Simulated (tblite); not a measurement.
Run record: tight-binding relaxation, `CC[C@@H]1[C@@H](C)P1C1CC1`.

Computed with GFN2-xTB geometry optimisation, gas phase (tblite 0.8.0). Start geometry: from a force field or distance geometry. A driver script takes a list of jobs; this job's settings line and coordinates (Å) are shown.

Command:
```bash
OMP_NUM_THREADS=1 python probes_run.py task.json out
```

Input:
```
{"job": {"kind": "relax", "xc": "GFN2-xTB", "basis": "xTB"}, "charge": 0, "multiplicity": 1}
C     -3.061000    -0.428200     1.535000
C     -1.770600    -1.173300     1.305400
C     -0.736900    -0.311200     0.647200
C     -0.729100    -0.180600    -0.859300
C     -0.578300     1.139700    -1.490400
P      0.678200    -1.132100    -0.182700
C      1.963800     0.171000     0.023000
C      3.403800    -0.273400    -0.079700
C      2.788500     0.545200    -1.174500
H     -3.803700    -1.067500     2.044100
H     -2.912700     0.462200     2.152800
H     -3.503300    -0.101200     0.585200
H     -1.979700    -2.079900     0.739000
H     -1.371300    -1.507500     2.283000
H     -0.507000     0.568300     1.248700
H     -1.428100    -0.798700    -1.402600
H     -0.087200     1.046300    -2.469200
H     -1.566900     1.576800    -1.666700
H     -0.007400     1.856600    -0.887100
H      1.764400     0.938000     0.770900
H      3.620800    -1.309300    -0.298700
H      4.124100     0.200000     0.566000
H      3.101100     1.590800    -1.253200
H      2.586800     0.059100    -2.128700
```

Output:
```
step      E/eV     max force
  0    -741.38264    1.494
  1    -741.44672    0.557
  2    -741.46231    0.231
  3    -741.47064    0.191
  4    -741.47623    0.183
  5    -741.48007    0.130
  6    -741.48215    0.087
  7    -741.48331    0.077
  8    -741.48408    0.072
  9    -741.48458    0.048
... (28 lines left out)
 38    -741.49124    0.037
 39    -741.49141    0.029
 40    -741.49157    0.025
 41    -741.49167    0.017
 42    -741.49174    0.018
 43    -741.49179    0.017
 44    -741.49184    0.019
 45    -741.49188    0.015
 46    -741.49191    0.011
 47    -741.49194    0.009
```

«max force» is the largest atomic force in eV/Å.

Q: From which step on does the largest force stay under 0.1 eV/Å, and how much energy is left to gain from there?

A: From step 6 (0.087 eV/Å), 9.8 meV above the end.

Main results: energy lowered by 2.5 kcal/mol over 47 steps; largest atomic force 0.009 eV/Å at the end.

The run took 0.42 s of wall time on an Arm Neoverse V1 with one thread, on a shared host.
Labels such as C1 count atoms from 1, the log's own numbers from 0.
